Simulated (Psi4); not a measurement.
Tl, doublet (core potentials on Tl).

Input for Psi4:
```
memory 2 GB

molecule mol {
0 2
  Tl    0.000000    0.000000    0.000000
}

set basis def2-svp
set reference uks

energy('b3lyp')
print_variables()
```

### Question
Predict the number of basis functions from B3LYP/def2-SVP.

### Answer
26

### Question
What is the computed total energy (B3LYP/def2-SVP)?

### Answer
-172.5629 Eh

These values belong to the state on which the SCF converged, which isn't shown to be the lowest.
